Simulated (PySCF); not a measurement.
Two species compared at the same levels of theory.

First species: C₄H₄ClOP₃.
Geometry (GFN2-xTB, Å), atoms numbered from 1 in this order:
```xyz
13
C4H4ClOP3 angstrom
C     -2.6362   -0.1187   -0.0648
O     -1.5254   -0.9714   -0.1502
C     -0.2850   -0.4213   -0.0585
P     -0.1235    1.3073    0.1632
C      1.5829    1.5792    0.2275
P      3.0172    0.6261    0.1265
C      2.4084   -0.9959   -0.0847
Cl     3.6962   -2.1659   -0.2071
P      0.8529   -1.7545   -0.2034
H     -3.5166   -0.7522   -0.1571
H     -2.6237    0.6220   -0.8727
H     -2.6531    0.4097    0.8957
H      1.8016    2.6359    0.3678
```

Second species: C₄H₅ClN₂Si.
SMILES: `N#C[SiH](C#N)CCCl`

Levels: B3LYP/def2-SVPD for dipole moment, HOMO energy, LUMO energy, HOMO–LUMO gap, static isotropic polarisability and electronic spatial extent ⟨r²⟩ about the centre of nuclear charge; TDDFT B3LYP/def2-SVPD for lowest singlet excitation; TDA B3LYP/def2-SVPD for lowest triplet excitation (Tamm–Dancoff); GFN2-xTB for rotational constant A and rotational constant C. Geometries: GFN2-xTB. Each structure is a single optimised conformer of the isolated species, non-relativistic unless stated; the electronic structure was computed with PySCF and density fitting.

The conformers computed, where there is a choice (atom-mapped SMILES and torsion angles):
- `[CH3:1][O:2][c:3]1[p:4][cH:5][p:6][c:7]([Cl:8])[p:9]1`: C1–O2–C3–P4 0°
- `[N:1]#[C:2][SiH:3]([C:4]#[N:5])[CH2:6][CH2:7][Cl:8]`: C2–Si3–C6–C7 47°, Si3–C6–C7–Cl8 50°

Values for the first species:

| Item | Value |
| --- | --- |
| Dipole moment | 3.10 D |
| HOMO energy | -6.72 eV |
| LUMO energy | -2.79 eV |
| HOMO–LUMO gap | 3.93 eV |
| Lowest singlet excitation | 3.26 eV |
| Lowest triplet excitation (Tamm–Dancoff) | 2.45 eV |
| Static isotropic polarisability | 148.1 au |
| Electronic spatial extent ⟨r²⟩ about the centre of nuclear charge | 2281 bohr² |
| Rotational constant A | 1.583 GHz |
| Rotational constant C | 0.446 GHz |

Q: Estimate the same properties for the second species, and the change in each.

A: 
| property | first | second | second less first |
| --- | --- | --- | --- |
| dipole moment | 3.10 D | 4.50 D | +1.40 D |
| HOMO energy | -6.72 eV | -8.98 eV | -2.26 eV |
| LUMO energy | -2.79 eV | -1.62 eV | +1.17 eV |
| HOMO–LUMO gap | 3.93 eV | 7.36 eV | +3.43 eV |
| lowest singlet excitation | 3.26 eV | 6.58 eV | +3.32 eV |
| lowest triplet excitation (Tamm–Dancoff) | 2.45 eV | 5.89 eV | +3.44 eV |
| static isotropic polarisability | 148.1 au | 91.1 au | -57.0 au |
| electronic spatial extent ⟨r²⟩ about the centre of nuclear charge | 2281 bohr² | 1562 bohr² | -719 bohr² |
| rotational constant A | 1.583 GHz | 2.189 GHz | +0.606 GHz |
| rotational constant C | 0.446 GHz | 0.705 GHz | +0.259 GHz |

On the first: The dipole matches unit charges of opposite sign 0.64 Å apart (1 e·Å = 4.8032 D). In wavenumbers S1 is 26300 cm⁻¹ (1 eV = 8065.54 cm⁻¹).

On the second: The polarisability is 13.50 Å³ as a volume (1 au = 0.148185 Å³), or 1.23 au for each of the 74 electrons. The 8 singlets span 6.58 to 7.23 eV, and their oscillator strengths add up to 0.05.

Run times: of two timed runs behind this (TDDFT B3LYP/def2-SVPD; inputs of 13 atoms), the shorter took 51 s of wall time and the longer 54 s, on one thread of Arm Neoverse V1 or Intel Xeon Platinum 8375C. The hosts were shared, so the times are rough.
